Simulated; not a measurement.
Es57+, 42 electrons, occupied as [Kr] 4d6. Calculated with a radial shooting solver on a logarithmic mesh with Libxc functionals: scalar-relativistic Kohn-Sham, LB94 model potential, spin-polarised, spherical densities, finite nucleus; open shells are filled with parallel spins first (spin-orbit coupling, left out, can overturn this in heavy ions); Fermi nuclear charge, rms radius 5.85 fm (estimated from 0.836 A^(1/3) + 0.57 fm).

Normalised radial functions P(r) = r R(r), r in bohr:

r          4s down  4d down
0.0005739   0.2897   0.0000
0.0007295   0.3362   0.0000
0.00092     0.3858   0.0001
0.00117     0.4414   0.0002
0.001487    0.4998   0.0003
0.001875    0.5568   0.0005
0.002384    0.6121   0.0010
0.00303     0.6577   0.0018
0.003821    0.6841   0.0034
0.004858    0.6815   0.0063
0.006176    0.6339   0.0117
0.007788    0.5297   0.0210
0.009901    0.3476   0.0384
0.01259     0.0836   0.0690
0.01587    -0.2380   0.1193
0.02018    -0.5972   0.2049
0.02565    -0.8986   0.3397
0.03235    -1.0171   0.5301
0.04113    -0.8317   0.7911
0.05228    -0.2698   1.0879
0.06593     0.5264   1.3291
0.08382     1.2647   1.3856
0.1066      1.4143   1.0686
0.1355      0.6446   0.2809
0.1708     -0.7427  -0.7929
0.2172     -2.0118  -1.7910
0.2761     -2.3079  -2.1639
0.3482     -1.6643  -1.7804
0.4426     -0.7528  -0.9877
0.5626     -0.2017  -0.3480
0.7096     -0.0310  -0.0750
0.902      -0.0021  -0.0078

4s down: eigenvalue -4581.1 eV, 3 radial nodes at r = 0.0134, 0.0568, 0.152 bohr, <r> = 0.265 bohr, 90 % of the charge inside 0.376 bohr. 4d down: eigenvalue -3648.3 eV, 1 radial node at r = 0.144 bohr, <r> = 0.281 bohr, 90 % of the charge inside 0.409 bohr.

Time and hardware: the calculation behind this took 0.24 s of wall time on one thread (processor not recorded).
